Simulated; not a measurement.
A set of 12 reactions (atomization), with CCSD(T)/CBS values in kJ/mol:

```
                                                        reaction      ΔE
                                       `CCCS` → 3 C• + 8 H• + S•  4454.4
                 `CN(C)N[Si](C)(C)C` → 5 C• + 16 H• + 2 N• + Si•  9026.4
            `[CH3][GeH2][NH][SiH3]` → C• + Ge• + 9 H• + N• + Si•  4222.9
             `[OH][GeH]([Cl])[Br]` → Br• + Cl• + Ge• + 2 H• + O•  1827.2
    `C[B@H-]1[Cl+][B@@H-](C)[Cl+]1` → 2 B• + 2 C• + 2 Cl• + 8 H•  5077.2
                  `C[SiH](F)[InH2]` → C• + F• + 6 H• + In• + Si•  3158.7
                 `B[N]([GeH3])CC` → B• + 2 C• + Ge• + 10 H• + N•  5306.0
`CC(C)(C)[NH][Sn]([F])([F])[F]` → 4 C• + 3 F• + 10 H• + N• + Sn•  7322.1
    `[CH3][Al]([Cl])[N]=C=O` → Al• + 2 C• + Cl• + 3 H• + N• + O•  3802.3
                 `FC(F)C(F)(C(F)F)C(F)(F)F` → 4 C• + 8 F• + 2 H•  5800.9
           `FC([SiH3])([SiH3])Cl` → C• + Cl• + F• + 6 H• + 2 Si•  3411.7
            `[CH3][Al]([F])[CH2]N` → Al• + 2 C• + F• + 7 H• + N•  4419.3
```

Isolated molecules relaxed with PBE0-D4/def2-TZVP; ΔE leaves out vibrations. CCSD(T)/CBS is the MP2 limit (def2-TZVPP, def2-QZVPP) plus CCSD(T) − MP2 in def2-TZVPP, frozen cores. This one scheme is used for every species, atoms too. For atomizations the MP2-based limit and the directly extrapolated one differ by several kJ/mol either way, and by 10 to 25 for some Ge, Se and Sn compounds, so smaller differences from it don't rank the levels. DFT in def2-TZVPP. B3LYP here is the variant with VWN-RPA as its local correlation; programs differ in this. No spin–orbit coupling; open shells (•) take unrestricted orbitals. Spin–orbit coupling would lower the free atoms: a little for Al, B, C, Cl, F, O, S, Si; clearly for Br, Ge; strongly for In, Sn. Elements past krypton have def2 core potentials. Bonds to Br, Ge, In, Sn are less sure, by a few kJ/mol each and by 10 to 20 or more in all where they break to atoms, as the def2 sets lack core-valence functions. Scalar relativity is left out up to krypton. One conformer a species, not always the lowest.

Give the mean, mean absolute and largest difference (level minus CCSD(T)/CBS, kJ/mol) for: LDA (SPW92), B97M-V, B3LYP-D4, CAM-B3LYP-D4, ωB97M-V, PBE-QIDH, PBE, BHLYP, MP2/def2-TZVPP, SCS-MP2/def2-TZVPP, CCSD(T)/def2-TZVPP, HF/CBS(def2), MP2/CBS(def2), CCSD/CBS(def2). (Estimate.)

The calculation gave: 
```tsv
level	mean	mean absolute	largest
LDA (SPW92)	703.2	703.2	1344.2
B97M-V	14.1	16.3	50.8
B3LYP-D4	-12.8	24.4	-60.8
CAM-B3LYP-D4	17.1	24.8	69.5
ωB97M-V	10.8	22.8	46.8
PBE-QIDH	-32.6	37.9	-94.0
PBE	56.1	72.8	273.5
BHLYP	-183.6	183.6	-404.8
MP2/def2-TZVPP	-45.3	71.1	-153.0
SCS-MP2/def2-TZVPP	-73.1	73.1	-143.7
CCSD(T)/def2-TZVPP	-122.5	122.5	-221.6
HF/CBS(def2)	-1306.9	1306.9	-2402.3
MP2/CBS(def2)	77.2	78.7	284.9
CCSD/CBS(def2)	-71.9	71.9	-136.1
```

The largest T1 diagnostic in the set is 0.018, for Al• (customary mark 0.045).

CCSD(T)/CBS is a level of theory with its own doubt, and the functionals carry their triple-zeta basis error, so these figures describe this set and don't rank the functionals.

Wall-clock times of runs on species here (6 to 24 atoms): PBE0-D4/def2-TZVPP single point (12 runs), 1.6 to 5.5 s each on 2 to 4 threads, plus one NVIDIA H100 GPU for 4 of the runs; B3LYP-D4/def2-TZVPP single point (12 runs), 2.6 to 9 s each on 2 to 4 threads, plus one NVIDIA H100 GPU for 4 of the runs; B97M-V/def2-TZVPP single point (12 runs), 3.4 to 13 s each on 2 to 4 threads, plus one NVIDIA H100 GPU for 4 of the runs; MP2/def2-QZVPP single point (12 runs), 5.5 to 37 s each on 2 to 4 threads, plus one NVIDIA H100 GPU for 4 of the runs; PBE0-D4/def2-TZVP relaxation (12 runs), 13 s to 1.7 min each on 2 to 4 threads, plus one NVIDIA H100 GPU for 4 of the runs; PBE0-D4/def2-TZVP vibrational analysis (10 runs), 78 s to 4.5 min each on 2 to 4 threads, plus one NVIDIA H100 GPU for 2 of the runs. They ran on various AMD EPYC, Arm Neoverse and Intel Xeon processors. The hosts and some GPUs were shared, so the times are rough. The program was a development build.
